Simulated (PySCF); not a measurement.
Isomers of C8H9FO.

All values: CAM-B3LYP/def2-SVPD (PySCF) at PBE0-D3(BJ)/def2-SVP geometries, gas phase, one conformer each. Core orbitals are frozen in the response; Δα² is half the sum of the squared differences of the principal polarisabilities.

Question: Rank by HOMO energy, highest first.
A. `[CH:1]#[C:2][C@@H:3]1[CH2:4][C@@H:5]([F:6])/[C:7]1=[CH:8]/[O:9][CH3:10]` with C7–C8–O9–C10 1°, C2–C3–C4–C5 -104°, C3–C4–C5–F6 -132°, C4–C5–C7–C8 -161°, C2–C3–C7–C5 104°
B. `[CH2:1]=[C:2]1[C:3](=[CH2:4])[C:5]([O:6][CH2:7][CH3:8])=[C:9]1[F:10]` with C3–C5–O6–C7 -179°, C5–O6–C7–C8 180°
C. `[OH:1][CH2:2][C@H:3]([F:4])[c:5]1[cH:6][cH:7][cH:8][cH:9][cH:10]1` with H–O1–C2–C3 54°, O1–C2–C3–F4 -57°, C2–C3–C5–C6 95° (PhCHFCH2OH)
D. `[CH:1]#[C:2]/[C:3](=[CH:4]\[CH2:5][F:6])[O:7][C:8](=[CH2:9])[CH3:10]` with C3–C4–C5–F6 129°, C2–C3–O7–C8 -64°, C3–O7–C8–C9 -16°

Answer: B (-7.34 eV), A (-8.01 eV), D (-8.22 eV), C (-8.60 eV).

Question: Rank by polarisability anisotropy Δα, lowest first.
A. `[CH:1]#[C:2]/[C:3](=[CH:4]/[CH2:5][F:6])[O:7][C:8](=[CH2:9])[CH3:10]` with C3–C4–C5–F6 138°, C2–C3–O7–C8 61°, C3–O7–C8–C9 19°
B. `[CH:1]#[C:2][C@@H:3]1[CH2:4][C@H:5]([F:6])/[C:7]1=[CH:8]/[O:9][CH3:10]` with C7–C8–O9–C10 161°, C2–C3–C4–C5 -136°, C3–C4–C5–F6 134°, C4–C5–C7–C8 155°, C2–C3–C7–C5 136°
C. `[CH:1]#[C:2][C@@H:3]([CH3:4])[C@:5]1([F:6])[CH:7]=[CH:8][O:9][CH2:10]1` with C2–C3–C5–F6 178°
D. `[CH2:1]=[C:2]1[C:3](=[CH2:4])[C:5]([O:6][CH2:7][CH3:8])=[C:9]1[F:10]` with C3–C5–O6–C7 -179°, C5–O6–C7–C8 180°
E. `[CH:1]#[C:2][C@@H:3]1[CH2:4][C@@H:5]([F:6])/[C:7]1=[CH:8]/[O:9][CH3:10]` with C7–C8–O9–C10 1°, C2–C3–C4–C5 -104°, C3–C4–C5–F6 -132°, C4–C5–C7–C8 -161°, C2–C3–C7–C5 104°
F. `[OH:1][CH2:2][C@H:3]([F:4])[c:5]1[cH:6][cH:7][cH:8][cH:9][cH:10]1` with H–O1–C2–C3 54°, O1–C2–C3–F4 -57°, C2–C3–C5–C6 95° (PhCHFCH2OH)

Answer: C (2.32 Å³), E (4.57 Å³), A (5.31 Å³), B (5.90 Å³), F (7.33 Å³), D (9.96 Å³).

Question: Rank by HOMO–LUMO gap, highest first.
A. `[CH:1]#[C:2]/[C:3](=[CH:4]/[CH2:5][F:6])[O:7][C:8](=[CH2:9])[CH3:10]` with C3–C4–C5–F6 138°, C2–C3–O7–C8 61°, C3–O7–C8–C9 19°
B. `[CH:1]#[C:2][C@@H:3]1[CH2:4][C@@H:5]([F:6])/[C:7]1=[CH:8]/[O:9][CH3:10]` with C7–C8–O9–C10 1°, C2–C3–C4–C5 -104°, C3–C4–C5–F6 -132°, C4–C5–C7–C8 -161°, C2–C3–C7–C5 104°
C. `[OH:1][CH2:2][C@H:3]([F:4])[c:5]1[cH:6][cH:7][cH:8][cH:9][cH:10]1` with H–O1–C2–C3 54°, O1–C2–C3–F4 -57°, C2–C3–C5–C6 95° (PhCHFCH2OH)
D. `[CH2:1]=[C:2]1[C:3](=[CH2:4])[C:5]([O:6][CH2:7][CH3:8])=[C:9]1[F:10]` with C3–C5–O6–C7 -179°, C5–O6–C7–C8 180°
E. `[CH:1]#[C:2][C@@H:3]([CH3:4])[C@@:5]1([F:6])[CH:7]=[CH:8][O:9][CH2:10]1` with C2–C3–C5–F6 176°

Answer: E (9.36 eV), C (9.06 eV), B (8.86 eV), A (8.19 eV), D (7.98 eV).

All values together:

| SMILES | μ (D) | HOMO (eV) | LUMO (eV) | α (Å³) | Δα (Å³) | ΔSCF removal energy (eV) |
| --- | --- | --- | --- | --- | --- | --- |
| C#C/C(=C\CF)OC(=C)C | 2.04 | -8.22 | -0.17 | 15.21 | 4.46 | 8.88 |
| C#C[C@@H](C)[C@@]1(F)C=COC1 | 1.34 | -8.21 | 1.16 | 13.65 | 2.40 | 8.98 |
| C=C1C(=C)C(OCC)=C1F | 1.94 | -7.34 | 0.64 | 16.03 | 9.96 | 7.96 |
| C#C/C(=C/CF)OC(=C)C | 2.13 | -8.28 | -0.09 | 15.32 | 5.31 | 8.91 |
| C#C[C@@H]1C[C@@H](F)/C1=C/OC | 2.28 | -8.01 | 0.85 | 14.27 | 4.57 | 8.65 |
| C#C[C@@H]1C[C@H](F)/C1=C/OC | 1.55 | -7.94 | 0.90 | 14.71 | 5.90 | 8.56 |
| OC[C@H](F)c1ccccc1 | 1.98 | -8.60 | 0.46 | 14.36 | 7.33 | 9.25 |
| C#C[C@@H](C)[C@]1(F)C=COC1 | 1.35 | -8.19 | 1.08 | 13.64 | 2.32 | 8.95 |

Conformers: `[CH:1]#[C:2]/[C:3](=[CH:4]\[CH2:5][F:6])[O:7][C:8](=[CH2:9])[CH3:10]` with C3–C4–C5–F6 129°, C2–C3–O7–C8 -64°, C3–O7–C8–C9 -16°; `[CH:1]#[C:2][C@@H:3]([CH3:4])[C@@:5]1([F:6])[CH:7]=[CH:8][O:9][CH2:10]1` with C2–C3–C5–F6 176°; `[CH2:1]=[C:2]1[C:3](=[CH2:4])[C:5]([O:6][CH2:7][CH3:8])=[C:9]1[F:10]` with C3–C5–O6–C7 -179°, C5–O6–C7–C8 180°; `[CH:1]#[C:2]/[C:3](=[CH:4]/[CH2:5][F:6])[O:7][C:8](=[CH2:9])[CH3:10]` with C3–C4–C5–F6 138°, C2–C3–O7–C8 61°, C3–O7–C8–C9 19°; `[CH:1]#[C:2][C@@H:3]1[CH2:4][C@@H:5]([F:6])/[C:7]1=[CH:8]/[O:9][CH3:10]` with C7–C8–O9–C10 1°, C2–C3–C4–C5 -104°, C3–C4–C5–F6 -132°, C4–C5–C7–C8 -161°, C2–C3–C7–C5 104°; `[CH:1]#[C:2][C@@H:3]1[CH2:4][C@H:5]([F:6])/[C:7]1=[CH:8]/[O:9][CH3:10]` with C7–C8–O9–C10 161°, C2–C3–C4–C5 -136°, C3–C4–C5–F6 134°, C4–C5–C7–C8 155°, C2–C3–C7–C5 136°; `[OH:1][CH2:2][C@H:3]([F:4])[c:5]1[cH:6][cH:7][cH:8][cH:9][cH:10]1` with H–O1–C2–C3 54°, O1–C2–C3–F4 -57°, C2–C3–C5–C6 95°; `[CH:1]#[C:2][C@@H:3]([CH3:4])[C@:5]1([F:6])[CH:7]=[CH:8][O:9][CH2:10]1` with C2–C3–C5–F6 178°.

Question: By how much does the ΔSCF value exceed −ε(HOMO) over the species that have both?

Answer: By 0.62 to 0.77 eV, 0.67 eV on average, over 8 species.

Run times: 8 timed runs behind this (TDDFT CAM-B3LYP/def2-SVPD; inputs of 19 atoms) needed 7.2 to 15 min of wall time each (median 11 min), on one thread of various Arm Neoverse and Intel Xeon processors (where recorded). Some hosts were shared, so the times are rough.
